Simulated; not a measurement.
Si(vinyl)(OAc)3 (C8H12O6Si), relaxed as a singlet with RKS PBE-D4/def2-SVP, starting from the GFN2-xTB geometry. Force threshold 0.03 eV/Å.

Start:

```xyz
27

Si    0.6222    0.0887    0.0850
C     1.7046    1.5211    0.6273
C     1.2526    2.6748    1.1010
H     2.7719    1.3866    0.5088
H     0.1972    2.8626    1.2162
H     1.9199    3.4742    1.3829
O     1.3972   -1.2893   -0.3593
C     2.5500   -1.3999   -1.0293
C     2.8969   -2.8344   -1.3005
O     3.2076   -0.4525   -1.3507
H     3.8366   -2.8942   -1.8407
H     2.0992   -3.2906   -1.8818
H     2.9713   -3.3685   -0.3561
O    -0.3757    0.4001   -1.1943
C    -1.5124    1.1002   -1.0720
C    -2.4539    0.8475   -2.2051
O    -1.7185    1.8231   -0.1364
H    -3.2119    1.6237   -2.2451
H    -2.9301   -0.1139   -2.0157
H    -1.9061    0.7841   -3.1407
O    -0.2845   -0.3436    1.3897
C    -1.5940   -0.6381    1.4210
C    -2.2063   -0.2937    2.7444
O    -2.1793   -1.1038    0.4854
H    -3.1527   -0.8114    2.8669
H    -2.3816    0.7813    2.7484
H    -1.5199   -0.5340    3.5507
```

(1) Estimate the energy that the relaxation releases and the steps that it takes.

(2) Does the start keep its bonding?

(3) Predict the relaxed structure.

Answers

(1) 42.6 kJ/mol, in 37 steps; 2.4 min on 4 threads of Arm Neoverse V2 on a shared host. The force fell under the threshold at step 26, but the optimiser went on and released 0.003 eV more. No frequencies were taken in this run, so the end may be a saddle point.

(2) By distances, no bond broke or formed. The bond that changes most is Si1–O7, from 1.64 to 1.71 Å (atoms count from 1).

(3) 
```xyz
27

Si    0.521    0.231    0.089
C     1.633    1.678    0.360
C     1.528    2.480    1.438
H     2.399    1.876   -0.410
H     0.768    2.303    2.217
H     2.195    3.347    1.583
O     1.341   -1.263   -0.076
C     2.270   -1.390   -1.065
C     2.851   -2.778   -1.120
O     2.566   -0.464   -1.798
H     3.621   -2.834   -1.909
H     2.043   -3.509   -1.322
H     3.285   -3.045   -0.136
O    -0.437    0.309   -1.318
C    -1.533    1.120   -1.342
C    -2.341    0.930   -2.597
O    -1.802    1.874   -0.425
H    -3.143    1.685   -2.650
H    -2.783   -0.087   -2.575
H    -1.688    0.982   -3.490
O    -0.379    0.038    1.516
C    -1.566   -0.638    1.596
C    -2.216   -0.441    2.940
O    -2.016   -1.289    0.676
H    -3.102   -1.092    3.031
H    -2.521    0.621    3.034
H    -1.494   -0.645    3.754
```
Bond lengths: 6 × C–O 1.21 to 1.37 Å; 4 × C–C 1.35 to 1.51 Å; 3 × O–Si 1.70 to 1.71 Å; 1 × C–Si 1.84 Å; 12 × C–H 1.10 to 1.11 Å.
